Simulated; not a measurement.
Start from `[CH3][GaH][O]CF` and change one atom or group to get `N#COCF`.

PBE0-D4/def2-TZVP geometries, multiplicity 1. Each molecule was computed in one conformer, which needn't be the lowest.

Scalar relativity is left out up to krypton.

| property | `[CH3][GaH][O]CF` |
| --- | --- |
| HOMO energy (PBE0/def2-TZVPP) / eV | -7.88 |
| size of the dipole moment (ωB97M-V/def2-TZVPP) / D | 1.86 |
| HOMO energy (ωB97M-V/def2-TZVPP) / eV | -10.20 |
| LUMO energy (PBE/def2-TZVPP) / eV | -1.82 |
| size of the dipole moment (PBE/def2-TZVPP) / D | 1.76 |
| HOMO–LUMO gap (B3LYP/def2-TZVPP) / eV | 6.35 |

What does the change do to each property? (An estimate is asked.)

Computed: 
| property | `N#COCF` | shift |
| --- | --- | --- |
| HOMO energy (PBE0/def2-TZVPP) / eV | -9.10 | -1.22 |
| size of the dipole moment (ωB97M-V/def2-TZVPP) / D | 4.24 | 2.38 |
| HOMO energy (ωB97M-V/def2-TZVPP) / eV | -11.44 | -1.24 |
| LUMO energy (PBE/def2-TZVPP) / eV | -0.42 | 1.40 |
| size of the dipole moment (PBE/def2-TZVPP) / D | 4.15 | 2.39 |
| HOMO–LUMO gap (B3LYP/def2-TZVPP) / eV | 9.07 | 2.72 |

With PBE0 the HOMO falls by 1.22 eV and the LUMO rises by 1.59 eV, so the gap widens by about 2.81 eV. PBE moves the HOMO by -1.25 eV and ωB97M-V by -1.24 eV. Dipoles are sizes alone; their direction can turn.

B3LYP here is the variant with VWN-RPA as its local correlation; programs differ in this.

Positive LUMOs are unbound, so they and the gaps depend on the basis.

Wall-clock times of runs on species here (7 to 11 atoms): PBE0-D4/def2-TZVPP single point (2 runs), 1.8 to 3.9 s each; wB97M-V/def2-TZVPP single point (2 runs), 6 to 14 s each; PBE0-D4/def2-TZVP relaxation (2 runs), 23 to 87 s each. They ran on 2 to 4 threads of AMD EPYC 7R13 or Arm Neoverse V1. The hosts were shared, and the program was a development build.
